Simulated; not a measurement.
Results at the PBE0-D4/def2-TZVP geometry: size of the dipole moment (B3LYP/def2-TZVPP) 1.60 D; size of the dipole moment (ωB97M-V/def2-TZVPP) 1.62 D; HOMO energy (PBE0/def2-TZVPP) -7.63 eV.

Each molecule was computed in one conformer, which needn't be the lowest.

Q: Which molecule gave them?
A. `Cl[SiH2][O][SnH3]`
B. `N[SiH]1NC[SiH2]1`
C. `[CH3][AlH][S][SiH3]`
D. `C/C(F)=[CH]\[ZnH]`

A: C. The others give `Cl[SiH2][O][SnH3]`: 2.10, 2.16, -8.35; `C/C(F)=[CH]\[ZnH]`: 1.06, 1.09, -7.23; `N[SiH]1NC[SiH2]1`: 1.23, 1.23, -6.58.

B3LYP here is the variant with VWN-RPA as its local correlation; programs differ in this.

Wall times of runs on species here: PBE0-D4/def2-TZVP relaxation (4 runs), 27 to 94 s each. They ran on 4 threads of various Arm Neoverse and Intel Xeon processors. Shared hosts; development build.
